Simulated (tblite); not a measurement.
Compound: C5H6NO2S (charge -1).
Numbering: `[CH3:1][O:2][CH2:3][c:4]1[n:5][cH:6][c:7]([O-:8])[s:9]1` (hydrogens: H10, H11, H12 on C1; H13, H14 on C3; H15 on C6)

Geometry (GFN2-xTB, Å), atoms numbered from 1 in this order:
```
atom  x, y, z in Å
C1     2.0423    0.9917   -0.3705
O2     1.8236   -0.2125   -1.0554
C3     1.0083   -1.1298   -0.3228
C4    -0.3275   -0.6155    0.0788
N5    -1.3748   -0.6112   -0.6684
C6    -2.4620   -0.1003   -0.0648
C7    -2.3570    0.3469    1.2443
O8    -3.1538    0.8459    2.0314
S9    -0.5865    0.0403    1.7062
H10    2.7021    1.5924   -0.9970
H11    2.5180    0.8122    0.6036
H12    1.1060    1.5327   -0.1999
H13    1.5568   -1.4460    0.5794
H14    0.8918   -1.9799   -1.0012
H15   -3.3919   -0.0588   -0.6084
```

Level: GFN2-xTB in tblite, geometry and Hessian alike; calculated harmonic values, unscaled, isolated species. Against measured fundamentals such values can be off by several per cent, at times by over 20. One conformer, not necessarily the lowest.

Harmonic wavenumbers (cm⁻¹): 40.3, 74.4, 102.8, 189.4, 217.3, 265.7, 349.9, 400.9, 422.1, 496.8, 530.5, 564.5, 585.1, 670.9, 683.8, 765.8, 915.2, 942.8, 1072.0, 1077.9, 1113.4, 1134.3, 1159.4, 1206.5, 1259.7, 1318.5, 1373.7, 1401.8, 1433.7, 1468.3, 1497.4, 1555.3, 1730.9, 2840.3, 2881.9, 2936.1, 2948.9, 2995.0, 3081.4.

A = 3200, B = 894.0, C = 795.9 MHz; mass 144.012 u (most abundant isotopes); point group C1, symmetry number 1.

**Question.** What is the zero-point energy?

**Answer.** ½Σν̃ = 22852 cm⁻¹ = 65.34 kcal/mol.

**Question.** Entropy at 273.15 K, 1 bar (ideal gas, RRHO, classical rotation)?

**Answer.** Translation 40.40, rotation 29.08, vibration 23.21: S = 92.7 cal/(mol K).

**Question.** And Cp and H(273.15 K) − H(0)?

**Answer.** Cp = 32.07 cal/(mol K), of which vibrations give 24.13 (their classical limit is 39 R = 77.5); H(273.15 K) − H(0) = 5.50 kcal/mol without the zero-point energy, 3.33 from vibrations.

**Question.** How do the functions run with temperature in this model?

**Answer.** 
```json
{"T (K)": "150", "S (cal/(mol K))": "76.9", "Cp (cal/(mol K))": "21.4", "H − H(0) (kcal/mol)": "2.20", "G − H(0) (kcal/mol)": "-9.34", "ln q(vib)": "2.77"}
{"T (K)": "250", "S (cal/(mol K))": "89.9", "Cp (cal/(mol K))": "30.1", "H − H(0) (kcal/mol)": "4.78", "G − H(0) (kcal/mol)": "-17.70", "ln q(vib)": "5.02"}
{"T (K)": "298.15", "S (cal/(mol K))": "95.6", "Cp (cal/(mol K))": "34.1", "H − H(0) (kcal/mol)": "6.33", "G − H(0) (kcal/mol)": "-22.17", "ln q(vib)": "6.11"}
{"T (K)": "400", "S (cal/(mol K))": "106.7", "Cp (cal/(mol K))": "42.0", "H − H(0) (kcal/mol)": "10.22", "G − H(0) (kcal/mol)": "-32.48", "ln q(vib)": "8.38"}
{"T (K)": "600", "S (cal/(mol K))": "126.2", "Cp (cal/(mol K))": "53.9", "H − H(0) (kcal/mol)": "19.89", "G − H(0) (kcal/mol)": "-55.82", "ln q(vib)": "12.71"}
{"T (K)": "900", "S (cal/(mol K))": "150.4", "Cp (cal/(mol K))": "65.0", "H − H(0) (kcal/mol)": "37.88", "G − H(0) (kcal/mol)": "-97.44", "ln q(vib)": "18.75"}
```

q(vib) and H(0) count from the zero-point level.

**Question.** Blend soft modes into free rotors: weight 1/[1 + (100 cm⁻¹/ν̃)⁴] for the oscillator and the rest for a rotor with moment μB/(μ + B), μ = h/(8π²ν), B = 10⁻⁴⁴ kg m². What vibrational entropy results?

**Answer.** 21.04 cal/(mol K) in place of 23.21, which changes −T·S at 273.15 K by +0.60 kcal/mol.

**Question.** What must be added to the electronic energy to get the Gibbs energy at 273.15 K and 1 bar?

**Answer.** ZPE + [H(273.15 K) − H(0)] − T·S = 65.34 + 5.50 − 25.32 = 45.52 kcal/mol.

Hindered rotation and anharmonicity are outside this model. Other conformers, if any are populated, would add a mixing term that is left out. The structure is chiral; the term R ln 2 for an equal mix with its mirror image is left out.

Cost: the GFN2-xTB harmonic vibrations run behind this (15 atoms in its input) needed 0.84 s of wall time on one thread of Arm Neoverse N1. The host was shared, so the time is rough.
